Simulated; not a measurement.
Lr II, configuration [Rn] 5f14 7s2. All-electron calculation, Dirac Kohn-Sham, BLYP, spin-unpolarised, spherical densities, point nucleus. Program: a radial shooting solver on a logarithmic mesh with Libxc functionals.

Normalised radial functions P(r) = r R(r) (large component), r in bohr:

r,6s1/2,6p3/2,5f7/2
0.0004884,0.0683,0.0005,0.0000
0.0007831,0.0895,0.0012,0.0000
0.001255,0.1140,0.0028,0.0000
0.002029,0.1392,0.0065,0.0000
0.003253,0.1562,0.0146,0.0000
0.005215,0.1491,0.0314,0.0000
0.00836,0.0940,0.0633,0.0001
0.0134,-0.0271,0.1140,0.0007
0.02166,-0.1816,0.1674,0.0039
0.03473,-0.2117,0.1544,0.0183
0.05567,0.0487,-0.0149,0.0734
0.08925,0.3197,-0.2296,0.2288
0.1431,-0.0785,-0.0505,0.4872
0.2294,-0.4012,0.3291,0.5385
0.3707,0.4744,-0.1425,-0.0912
0.5944,0.1524,-0.4084,-0.9308
0.9529,-1.0616,0.5425,-1.0024
1.528,-0.7458,0.9083,-0.5439
2.449,-0.1392,0.4155,-0.1801
3.958,-0.0054,0.0622,-0.0328
6.345,0.0000,0.0021,-0.0024
10.17,0.0000,0.0000,0.0000

6s1/2: eigenvalue -78.303 eV, 5 radial nodes at r = 0.0123, 0.0523, 0.135, 0.295, 0.625 bohr, <r> = 1.17 bohr, 90 % of the charge inside 1.67 bohr. 6p3/2: eigenvalue -33.544 eV, 4 radial nodes at r = 0.0541, 0.151, 0.340, 0.750 bohr, <r> = 1.59 bohr, 90 % of the charge inside 2.31 bohr. 5f7/2: eigenvalue -17.964 eV, 1 radial node at r = 0.353 bohr, <r> = 1.01 bohr, 90 % of the charge inside 1.62 bohr.

Cost: the calculation behind this took 0.11 s of wall time on one thread (processor not recorded).
